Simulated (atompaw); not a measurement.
**Logarithmic derivatives: Ce, PAW (atompaw)**

atompaw 4.2.0.5 input, output lines left out:

```
Ce 58
GGA-PBE scalarrelativistic loggrid 2001 logderivrange -12 5 426
6 6 5 4 0 0
6 0 0
6 1 0
5 2 0
4 3 1
0 0 0
c
c
c
c
v
v
c
c
c
v
v
c
v
v
v
3
2.85 1.58 2.45 1.75
n
n
n
y
-1.35
n
custom rrkj vanderbiltortho besselshape
4 0.5 troulliermartins
1.70
2.85
2.75
2.85
0.85
2.85
1.00
1.00
```

The phase is arctan(r·u′/u) with u = r·R(r), unwrapped; energies in Ry, scanned from -12 to 5 Ry. A pole is an energy at which the radial function vanishes at the test radius. The pseudo phase is shifted by a multiple of π to meet the all-electron one at the reference energy, and phase errors are pseudo minus all-electron; the curves can meet again beyond the range given. Levels narrower than the energy grid can be missing from the lists of poles.

Q: For each channel, where are the poles, and over which energies does the pseudopotential scatter like the atom?

A:

```csv
channel,radius (bohr),reference energy (Ry),"poles, all-electron","poles, pseudo",unbroken range about the reference energy with phases within 0.05 rad,phase error 1 Ry above the reference energy (rad)
s,2.85,-1.52,"-4.56, 1.80","-4.56, 0.26, 2.99",below -0.9,-0.072
p,2.85,-1.18,"-3.10, 3.14","-3.10, 3.59",the whole range,+0.025
d,2.85,-1.74,"-9.86, -0.90","-9.86, -0.90, 4.81",below 1.2,-0.001
f,2.85,-2.11,"-2.05, 1.92","-2.05, 1.95",below 4.0,+0.000
```

Phases in the f channel:

| E (Ry) | all-electron | pseudo |
| --- | --- | --- |
| -12.00 | 1.465 | 1.465 |
| -11.52 | 1.463 | 1.463 |
| -11.04 | 1.460 | 1.460 |
| -10.56 | 1.457 | 1.457 |
| -10.08 | 1.454 | 1.454 |
| -9.60 | 1.451 | 1.451 |
| -9.12 | 1.448 | 1.448 |
| -8.64 | 1.444 | 1.444 |
| -8.16 | 1.440 | 1.440 |
| -7.68 | 1.435 | 1.435 |
| -7.20 | 1.430 | 1.430 |
| -6.72 | 1.424 | 1.424 |
| -6.24 | 1.417 | 1.417 |
| -5.76 | 1.409 | 1.409 |
| -5.28 | 1.400 | 1.400 |
| -4.80 | 1.390 | 1.390 |
| -4.32 | 1.377 | 1.377 |
| -3.84 | 1.360 | 1.360 |
| -3.36 | 1.337 | 1.337 |
| -2.88 | 1.300 | 1.300 |
| -2.40 | 1.199 | 1.199 |
| -1.92 | -1.750 | -1.749 |
| -1.44 | -1.902 | -1.902 |
| -0.96 | -2.047 | -2.046 |
| -0.48 | -2.384 | -2.384 |
| 0.00 | -3.429 | -3.424 |
| 0.48 | -4.264 | -4.260 |
| 0.96 | -4.523 | -4.520 |
| 1.44 | -4.640 | -4.637 |
| 1.92 | -4.713 | -4.708 |
| 2.40 | -4.770 | -4.764 |
| 2.88 | -4.827 | -4.818 |
| 3.36 | -4.898 | -4.881 |
| 3.84 | -5.013 | -4.974 |
| 4.32 | -5.293 | -5.164 |
| 4.80 | -6.356 | -5.777 |

Cost: the atompaw run behind this took 5 s of wall time on one thread (processor not recorded).
